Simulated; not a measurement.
The numbers below are computed, except where a source is named.
Problem. These are the eigenvalues of the occupied orbitals of an atom or ion with whole-number occupations (Ry). Level of theory: non-relativistic Kohn-Sham, PBE, spin-polarised, spherical densities, point nucleus (a radial shooting solver on a logarithmic mesh with Libxc functionals).

orbital  eigenvalue
1s down   -6325.509
1s up     -6325.508
2s up     -1130.342
2s down   -1130.317
2p up     -1092.581
2p down   -1092.568
3s up     -323.4183
3s down   -322.9804
3p up     -305.3465
3p down   -304.9517
3d up     -271.6520
3d down   -271.3731
4s up     -120.8054
4s down   -120.3533
4p up     -112.6761
4p down   -112.2220
4d up     -97.68885
4d down   -97.21974
4f up     -77.48537
4f down   -76.94983

Which element is it, and in what charge state? The configuration may be excited. Open shells, if any, are filled with parallel spins first.

Solution. Z = 85, astatine, charge +29: At29+ in [Kr] 4d10 4f10. The list shows which subshells hold electrons but not how many an open one holds; the 1s level, -3162.8 hartree, gives Z - s = 79.5 by -(Z - s)^2/2, which with screening narrows Z to a few neighbours, and the depths of the outer levels then fix element, charge and occupations together.

Cost: the calculation behind this took 0.22 s (wall time) on one thread (processor not recorded).
